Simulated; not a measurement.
Ionisation ladder of barium, from Ba to Ba21+. Each ion is in the ground configuration listed by NIST, and IE = E(next ion) - E(this ion). Calculated with a radial shooting solver on a logarithmic mesh with Libxc functionals: Dirac Kohn-Sham, PBE, spin-unpolarised, spherical densities, finite nucleus; open shells fill j = l - 1/2 first; Fermi nuclear charge, rms radius 4.8378 fm.

species,configuration,"IE, Delta-SCF (eV)",<r> HOMO (bohr),"IE, NIST (eV)",kind,error (eV)
Ba,[Xe] 6s2,5.361,4.79,5.212,exp.,+0.149
Ba+,[Xe] 6s1,9.978,4.33,10.004,exp.,-0.026
Ba2+,[Xe],35.753,1.92,35.844,exp.,-0.091
Ba3+,[Kr] 4d10 5s2 5p5,47.169,1.86,47.0,semi-emp.,+0.169
Ba4+,[Kr] 4d10 5s2 5p4,59.119,1.80,58,theory,+1.119
Ba5+,[Kr] 4d10 5s2 5p3,71.533,1.75,71,theory,+0.533
Ba6+,[Kr] 4d10 5s2 5p2,87.437,1.65,86,theory,+1.437
Ba7+,[Kr] 4d10 5s2 5p1,101.05,1.61,101,theory,0.0
Ba8+,[Kr] 4d10 5s2,132.06,1.47,131,semi-emp.,+1.6
Ba9+,[Kr] 4d10 5s1,147.46,1.44,146.5,semi-emp.,+0.9
Ba10+,[Kr] 4d10,242.06,0.780,241,theory,+1.1
Ba11+,[Kr] 4d9,269.86,0.767,267,theory,+2.8
Ba12+,[Kr] 4d8,298.41,0.754,296,theory,+2.4
Ba13+,[Kr] 4d7,327.69,0.741,325,theory,+2.7
Ba14+,[Kr] 4d6,357.66,0.730,354,theory,+3.7
Ba15+,[Kr] 4d5,388.32,0.719,390,theory,-1.7
Ba16+,[Kr] 4d4,423.23,0.702,422,theory,+1.2
Ba17+,[Kr] 4d3,455.46,0.691,455,theory,+0.5
Ba18+,[Kr] 4d2,488.32,0.682,488,theory,+0.3
Ba19+,[Kr] 4d1,521.80,0.672,520,theory,+1.8
Ba20+,[Kr],647.52,0.651,646,theory,+1.5
Ba21+,[Ar] 3d10 4s2 4p5,682.54,0.644,679,theory,+3.5

Reference values: NIST Atomic Spectra Database (exp. = measured, semi-emp. = semi-empirical, theory = theoretical value adopted there). Errors are taken from the NIST values before rounding. The ionisation energy per charge of the ion left behind rises most, in proportion, at Ba2+ ([Xe]), from 4.989 to 11.918 eV. Against the entries that are not theoretical the mean signed error is +0.8 % and the largest +2.9 %. Spin polarisation and multiplet splitting are left out, so open shells lie too high by an amount that depends on their filling.

Beside tabulated values, note that spin-unpolarised runs miss the spin-polarisation part of the exchange energy of open shells.

Timing: 23 timed runs behind this took 0.09 to 0.15 s of wall time each (median 0.11 s), on one thread (processor not recorded).
